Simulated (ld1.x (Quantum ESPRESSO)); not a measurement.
plutonium: PAW pseudisation with LDA (PZ), scalar-relativistic reference atom.

ld1.x (Quantum ESPRESSO) 7.5 input, shortened:

```
&input
   title='Pu', zed=94., rel=1, dft='PZ', iswitch=3,
   config='[Rn] 5f6 6d0 7s2 7p0'
 /
 &inputp
   pseudotype=3, lpaw=.true., tm=.true., lloc=-2, rcloc=3.30,
   nlcc=.true., new_core_ps=.true., rcore=1.50,
   which_augfun='PSQ', rmatch_augfun_nc=.true.
 /
8
6S  1  0   2.00   0.00  1.80  2.10  0.0
7S  2  0   2.00   0.00  1.80  2.10  0.0
6P  2  1   6.00   0.00  2.60  2.80  0.0
7P  3  1   0.00   0.00  2.60  2.80  0.0
6D  3  2   0.00   0.00  2.50  3.40  0.0
6D  3  2   0.00   0.30  2.50  3.40  0.0
5F  4  3   6.00   0.00  1.45  1.60  0.0
5F  4  3   0.00   0.45  1.45  1.60  0.0
 &test
   configts(1)='5f6 6s2 6p6 6d0 7s2 7p0'
 /
```

(1) Estimate the cutoffs (Ry, on a coarse ladder) from which the occupation-weighted sum of valence levels, in a spherical-Bessel basis at the reference potential, stays within 10 and 1 mRy of its value at 400 Ry.

(2) Does the potential have ghost states?

(3) Is the overlap operator S = 1 + Σ q|β⟩⟨β| positive definite (Bessel basis up to 400 Ry)?

(4) Which valence shell sets the plane-wave cutoff?

Answers

(1) 55 Ry and 90 Ry.

(2) No extra level below or beside the all-electron valence levels (s, p, d, f tested).

(3) Yes: its lowest eigenvalue is 0.08 (p channel).

(4) 5f: its level needs 70 Ry to come within 1 mRy, against 18 Ry for 7s.

Its largest configuration-test error is -15 meV (5f6 6s2 6p6 6d0 7s0 7p0). Test run stopped at test 6 of 9 (negative rho).

Timing: the calculation behind this needed 3.1 s of wall time on one thread (processor not recorded).
